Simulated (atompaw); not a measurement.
Logarithmic derivatives: hafnium, PAW (atompaw)

| Property | Result |
| --- | --- |
| Element | hafnium |
| Generator | atompaw 4.2.0.5 |
| Type | PAW |
| Functional | PBEsol |
| Relativity | scalar-relativistic |
| Frozen core | [Xe] 4f14 |
| Valence charge | 4 |
| Reference configuration | 5d2 6s1 6p0 (charge +1) |
| Partial waves | 6s (bound): rc 2.45 bohr; 6s channel at 0.05 Ry: rc 2.45 bohr; 6p (bound, empty): rc 2.90 bohr; 6p channel at 0.6 Ry: rc 2.90 bohr; 5d (bound): rc 1.95 bohr; 5d channel at 2.9 Ry: rc 1.95 bohr |
| Local potential | bessel scheme, radius 2.50 bohr |
| Core correction | smooth core density matched at 2.30 bohr |
| Augmentation charge | besselshape compensation charge, radius 2.25 bohr; PAW radius 2.90 bohr; waves and projectors: custom rrkj gramschmidtortho |

The phase is arctan(r·u′/u) with u = r·R(r), unwrapped; energies in Ry, scanned from -3 to 5 Ry. A pole is an energy at which the radial function vanishes at the test radius. The pseudo phase is shifted by a multiple of π to meet the all-electron one at the reference energy, and phase errors are pseudo minus all-electron; the curves can meet again beyond the range given. Levels narrower than the energy grid can be missing from the lists of poles. Where the grid stepped over a known ghost or core level, its pole and its step of π were put in at the level’s energy.

**Question.** For each channel, where are the poles, and over which energies does the pseudopotential scatter like the atom?

**Answer.**

| channel | radius (bohr) | reference energy (Ry) | poles, all-electron | poles, pseudo | unbroken range about the reference energy with phases within 0.05 rad | phase error 1 Ry above the reference energy (rad) |
| --- | --- | --- | --- | --- | --- | --- |
| s | 2.90 | -0.81 | 1.11 | -1.06, 1.12 | -1.1 to 3.9 | +0.000 |
| p | 2.90 | -0.47 | 2.51 | 2.81 | -2.7 to 3.7 | +0.014 |
| d | 2.90 | -0.68 | -0.16, 4.97 | -0.16, 4.98 | the whole range | +0.000 |

Note: ghost state, extra bound levels that the all-electron valence spectrum of the same l lacks: s at -14.5 eV. A true bound ghost makes a file unfit for plane-wave use.

Phases in the d channel:

```tsv
E (Ry)	all-electron	pseudo
-3.00	1.344	1.344
-2.52	1.313	1.313
-2.04	1.264	1.264
-1.56	1.165	1.165
-1.08	0.801	0.801
-0.60	-1.138	-1.138
-0.12	-1.590	-1.590
0.36	-1.733	-1.732
0.84	-1.857	-1.857
1.32	-2.061	-2.060
1.80	-2.636	-2.635
2.28	-3.850	-3.850
2.76	-4.342	-4.342
3.24	-4.512	-4.512
3.72	-4.598	-4.598
4.20	-4.652	-4.652
4.68	-4.692	-4.691
```

The atompaw run behind this needed 19 s of wall time on one thread (processor not recorded).
